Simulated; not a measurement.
Isolated molecules relaxed with PBE0-D4/def2-TZVP; ΔE leaves out vibrations. CCSD(T)/CBS is the MP2 limit (def2-TZVPP, def2-QZVPP) plus CCSD(T) − MP2 in def2-TZVPP, frozen cores. This one scheme is used for every species. Functionals use def2-TZVPP. HSE06 is defined as in plane-wave codes. One conformer a species, not always the lowest.

`CC(C)[SiH](F)F` + H₂ → `F[SiH2]F` + `CCC`  (hydrogenolysis of the Si–C bond)

Is it downhill or uphill in electronic energy at CCSD(T)/CBS, and by how much? (Best estimate.)

The calculation gave: Downhill: ΔE = -4.2 kcal/mol.

What do these levels give: BLYP-D4, HSE06-D4, ωB97X-V, revPBE, BLYP, r2SCANh, r2SCAN0, LC-ωPBE, SCS-MP2/def2-TZVPP, MP2/def2-QZVPP, SCS-MP2/def2-QZVPP, HF/CBS(def2)? (Best estimate.)

The program gave: BLYP-D4 -3.4, HSE06-D4 -4.0, ωB97X-V -4.4, revPBE -6.7, BLYP -8.2, r2SCANh -4.3, r2SCAN0 -4.8, LC-ωPBE -5.7, SCS-MP2/def2-TZVPP -5.7, MP2/def2-QZVPP -3.5, SCS-MP2/def2-QZVPP -5.5, HF/CBS(def2) -12.3 kcal/mol.

Largest T1 diagnostic among the species: 0.012.

In def2-TZVPP, CCSD(T) changes the Hartree–Fock value by +7.3 kcal/mol (the triples alone add +1.3 kcal/mol) and MP2 changes it by +8.4 kcal/mol. Leaving LDA and LC-ωPBE aside and taking each functional with its dispersion term where it has one, the values, not all of them listed here, spread over 4.9 kcal/mol, from B2PLYP to revPBE-D4. LDA lies +3.0 kcal/mol from PBE without D4.

Wall-clock times of runs on species here (2 to 14 atoms): revPBE-D4/def2-TZVPP single point (4 runs), 0.1 to 11 s each on 2 to 4 threads, plus one NVIDIA H100 GPU for one of the runs; PBE0-D4/def2-TZVP vibrational analysis (4 runs), 0.15 s to 2.5 min each on 2 to 4 threads, plus one NVIDIA H100 GPU for one of the runs. The processor was Arm Neoverse V2 (where recorded). Some hosts and some GPUs were shared, and the program was a development build.
